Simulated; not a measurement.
Species: No4+. Configuration: [Rn] 5f12 (the NIST ground configuration). Calculated with a radial shooting solver on a logarithmic mesh with Libxc functionals: scalar-relativistic Kohn-Sham, PBE, spin-polarised, spherical densities, point nucleus; open shells are filled with parallel spins first (spin-orbit coupling, left out, can overturn this in heavy ions).

Unscreened Slater integrals over Kohn-Sham orbitals (cm^-1). They are taken over the spin-up orbitals.

integral,value
"F0(5f,5f)",205050
"F2(5f,5f)",102670
"F4(5f,5f)",67433
"F6(5f,5f)",49674
"F0(5f,6p)",155420
"F2(5f,6p)",66366
"G2(5f,6p)",39416
"G4(5f,6p)",29818
"F0(5f,6s)",181100
"G3(5f,6s)",53787
"F0(6p,6p)",135280
"F2(6p,6p)",74383
"F0(6p,6s)",148180
"G1(6p,6s)",90068
"F0(6s,6s)",167940

Derived for the open shells (J is the average intra-shell exchange parameter used in DFT+U). 5f: F4/F2 = 0.657, F6/F2 = 0.484, J = (286 F2 + 195 F4 + 250 F6)/6435 = 8536 cm^-1.

Cost: the calculation behind this needed 0.48 s of wall time on one thread (processor not recorded).
